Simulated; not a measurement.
All-electron atom: the zinc ion Zn3+ in [Ar] 3d9 (the NIST ground configuration).

All-electron calculation, Dirac Kohn-Sham, PBE, spin-unpolarised, spherical densities, finite nucleus; open shells fill j = l - 1/2 first; Fermi nuclear charge, rms radius 3.9283 fm. Program: a radial shooting solver on a logarithmic mesh with Libxc functionals.

Energy parts (hartree):
part                       energy
total                 -1793.55040
kinetic                1826.95819
electron-nucleus      -4285.81305
Hartree                 735.75293
exchange-correlation    -70.44847

Orbitals (lengths in bohr, moments of r in powers of bohr):
\begin{tabular}{lrrrr}
orbital & occ. & eigenvalue (hartree) & <r^4> & small-component weight \\ \hline
1s1/2 & 2 & -351.5292 & 0.00002983 & 1.17e-02 \\
2s1/2 & 2 & -44.11526 & 0.006323 & 2.24e-03 \\
2p1/2 & 2 & -39.03522 & 0.004511 & 2.22e-03 \\
2p3/2 & 4 & -38.15794 & 0.004779 & 2.19e-03 \\
3s1/2 & 2 & -6.28487 & 0.4542 & 5.03e-04 \\
3p1/2 & 2 & -4.67139 & 0.5791 & 4.55e-04 \\
3p3/2 & 4 & -4.55710 & 0.6137 & 4.45e-04 \\
3d3/2 & 4 & -1.87190 & 1.736 & 3.23e-04 \\
3d5/2 & 5 & -1.85737 & 1.778 & 3.20e-04 \\
\end{tabular}

The highest occupied level is 3d5/2 at -50.542 eV. For comparison, the ionisation energy in NIST's Atomic Spectra Database is 59.57 eV (measured). In exact Kohn-Sham theory the highest level is minus the ionisation energy, but local and semilocal functionals leave it too shallow, through self-interaction and a potential that decays too fast; potentials with the right tail come closer.

Beside tabulated values, note that spin-unpolarised runs miss the spin-polarisation part of the exchange energy of open shells.

Run time: the run behind this needed 0.08 s of wall time on one thread (processor not recorded).
